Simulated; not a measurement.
Consider the redistribution: `[AlH2][NH][SiH2]Cl` + `[NH2][AlH][CH2][SiH3]` → `[NH2][AlH][AlH2]` + `[SiH3]CN[SiH2]Cl`.

Calculated with an electronic-structure code (gas phase, PBE0-D4/def2-TZVP geometries, no zero-point term in ΔE). CCSD(T)/CBS is the MP2 limit (def2-TZVPP, def2-QZVPP) plus CCSD(T) − MP2 in def2-TZVPP, frozen cores. Functionals use def2-TZVPP. Each species was taken in one conformer, which may not be the lowest.

CCSD(T)/CBS gives +214.9 kJ/mol.

(1) Another level gave +215.7 kJ/mol. Which?
A. B2PLYP/def2-TZVPP
B. MP2/def2-TZVPP
C. PBE/def2-TZVPP
D. PBE0-D4/def2-TZVPP

Largest T1 diagnostic among the species: 0.012.

Answers

(1) A. B2PLYP 215.7, PBE0-D4 198.5, PBE 190.8, MP2/def2-TZVPP 229.1 kJ/mol.

From PBE to PBE0 (25 % exact exchange), in def2-TZVPP and without D4, ΔE moves by +6.5 kJ/mol. In def2-TZVPP, CCSD(T) changes the Hartree–Fock value by +3.3 kJ/mol (the triples alone add +0.9 kJ/mol) and MP2 changes it by +20.4 kJ/mol.

CCSD(T)/CBS has its own doubt, a few kJ/mol and more with outer-core shells, so smaller differences from it don't rank the levels.

Wall times of runs on species here (8 to 13 atoms): PBE0-D4/def2-TZVPP single point (4 runs), 2.5 to 5.5 s each; PBE0-D4/def2-TZVP vibrational analysis (3 runs), 72 s to 2.4 min each. They ran on 2 to 4 threads of various AMD EPYC and Arm Neoverse processors. The hosts were shared, so the times are rough. The program was a development build.
